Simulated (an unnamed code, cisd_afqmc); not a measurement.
Species: MgCl2, charge 1, doublet. MgCl2+ (parent SMILES [Cl][Mg][Cl], doublet).
B3LYP-D3(BJ)/def2-TZVP minimum from the unnamed code:
```
Mg
Cl 1 2.2467
Cl 1 2.2467 2 180.00
```
Charge +1, spin multiplicity 2.

Total energies in def2-SVP, 15 correlated electrons, 15 frozen orbitals. Open shells are spin-unrestricted; no spin-orbit coupling. Cores are frozen in correlated methods. No relativity. The Monte Carlo rows (phaseless AFQMC, CISD trial, step 0.005/hartree) carry one-sigma bars that omit the constraint's bias. Outlying blocks are dropped, and bars are widened where a walk drifts. Over all cases where full CI ran beside it in this data, AFQMC minus full CI had a median of +0.1 mEh and passed +0.4 mEh in a tenth of the cases. The spin of Cl2Mg+ (parent SMILES [Cl][Mg][Cl], doublet) was assumed, and the state is the lowest Hartree–Fock solution found for it. That determinant is a poor reference here: the largest single-excitation amplitude is 0.12 in CCSD but 0.72 in CCSDT(Q) and 0.85 in CCSDTQ. So CCSDTQ is no safe stand-in for full CI in this ion, and the differences from it aren't errors.

```json
[
 {"method": "HF", "program": "unnamed code", "energy (Eh)": "-1118.02422", "minus CCSDTQ (mEh)": "298.35"},
 {"method": "MP2", "program": "unnamed code", "energy (Eh)": "-1118.28422", "minus CCSDTQ (mEh)": "38.36"},
 {"method": "CCSD", "program": "unnamed code", "energy (Eh)": "-1118.31407", "minus CCSDTQ (mEh)": "8.50"},
 {"method": "CCSD(T)", "program": "unnamed code", "energy (Eh)": "-1118.31944", "minus CCSDTQ (mEh)": "3.13"},
 {"method": "CCSDT(Q)", "program": "unnamed code", "energy (Eh)": "-1118.32437", "minus CCSDTQ (mEh)": "-1.80"},
 {"method": "CCSDTQ", "program": "unnamed code", "energy (Eh)": "-1118.32258", "minus CCSDTQ (mEh)": "0.00"},
 {"method": "AFQMC/CISD", "program": "cisd_afqmc", "energy (Eh)": "-1118.3201 ± 0.0003", "minus CCSDTQ (mEh)": "2.5 ± 0.3"}
]
```

Rough core times of the unnamed code's runs on a shared machine: CCSD(T) 30 s, CCSDT(Q) 3 min, CCSDTQ 5 h.
